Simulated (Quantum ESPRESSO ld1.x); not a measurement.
Cf24+, configuration [Xe] 4f14 5d6. Method: scalar-relativistic Kohn-Sham, revPBE, spin-unpolarised, spherical densities, point nucleus; computed with ld1.x of Quantum ESPRESSO 7.5.

Normalised radial functions P(r) = r R(r), r in bohr:

r,4s,5p
0.0009948,0.3625,0.0077
0.001295,0.4189,0.0116
0.001687,0.4778,0.0175
0.002196,0.5355,0.0264
0.00286,0.5858,0.0396
0.003754,0.6198,0.0597
0.004888,0.6214,0.0881
0.006365,0.5744,0.1281
0.008288,0.4588,0.1824
0.01079,0.2578,0.2520
0.01405,-0.0324,0.3338
0.0183,-0.3855,0.4155
0.02402,-0.7355,0.4723
0.03127,-0.9247,0.4574
0.04072,-0.8005,0.3231
0.05303,-0.2650,0.0435
0.06905,0.5626,-0.3295
0.08991,1.2466,-0.6204
0.1171,1.1923,-0.5747
0.1537,0.1049,-0.0439
0.2001,-1.3733,0.6612
0.2605,-2.2038,0.9138
0.3393,-1.8973,0.2906
0.4418,-1.0054,-0.8286
0.5752,-0.3223,-1.5205
0.749,-0.0576,-1.3080
0.9832,-0.0046,-0.6191
1.28,-0.0002,-0.1628
1.667,0.0000,-0.0206
2.171,0.0000,-0.0010

4s: eigenvalue -2352.5 eV, 3 radial nodes at r = 0.0137, 0.0580, 0.157 bohr, <r> = 0.288 bohr, 90 % of the charge inside 0.411 bohr. 5p: eigenvalue -804.88 eV, 3 radial nodes at r = 0.0548, 0.156, 0.364 bohr, <r> = 0.630 bohr, 90 % of the charge inside 0.885 bohr.

Timing: the run behind this needed 0.81 s of wall time on one thread of Intel Xeon at 2.6 GHz. The host was shared, so the time is rough.
